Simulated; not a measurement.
Reactions of `C[N](C)[Ge]([F])([N](C)C)[N](C)C`.

Computed with an electronic-structure code on PBE0-D4/def2-TZVP structures; ΔE is electronic, products minus reactants. CCSD(T)/CBS adds triple-zeta CCSD(T) − MP2 to the extrapolated MP2 energy (def2 sets, frozen cores). This one scheme is used for every species. Functionals use def2-TZVPP. def2 core potentials past Kr. For Ge, In outer-core shells are correlated without core-valence functions, which leaves a few kJ/mol of doubt a bond. Scalar relativity is left out up to krypton. One conformer a species, not always the lowest.

```csv
reaction,B2PLYP (kcal/mol),PBE-D4 (kcal/mol),CCSD/CBS(def2) (kcal/mol),HF/CBS(def2) (kcal/mol)
`C[N](C)[Ge]([F])([N](C)C)[N](C)C` + `C[O][In]([Cl])[Cl]` → `C[N](C)[Ge]([Cl])([N](C)C)[N](C)C` + `C[O][In]([F])[Cl]`,13.5,10.8,13.6,18.4
`C[N](C)[Ge]([F])([N](C)C)[N](C)C` + H₂O → `C[N](C)[Ge]([OH])([N](C)C)[N](C)C` + H–F,10.0,9.2,9.2,12.5
`C[N](C)[Ge]([F])([N](C)C)[N](C)C` + HCl → `C[N](C)[Ge]([Cl])([N](C)C)[N](C)C` + H–F,-0.3,-2.9,-1.9,3.2
`C[N](C)[Ge]([F])([N](C)C)[N](C)C` + `N[Si](N)(O)F` → `C[N](C)[Ge]([OH])([N](C)C)[N](C)C` + `N[Si](N)(F)F`,-1.4,-1.3,-1.9,-0.4
```

Q: Give the CCSD(T)/CBS values in the same order. (Best estimate.)

A: Computed: 12.6, 8.7, -2.8, -2.2 kcal/mol.

Largest T1 diagnostic: 0.016, for `C[O][In]([F])[Cl]`.

Wall-clock times of runs on species here (2 to 30 atoms): PBE-D4/def2-TZVPP single point (10 runs), 0.2 to 11 s each on 2 to 11 threads, plus one NVIDIA H100 GPU for 3 of the runs; PBE0-D4/def2-TZVP vibrational analysis (7 runs), 0.8 s to 6.4 min each on 2 to 4 threads. They ran on various AMD EPYC and Arm Neoverse processors (where recorded). Some hosts were shared, and the program was a development build.
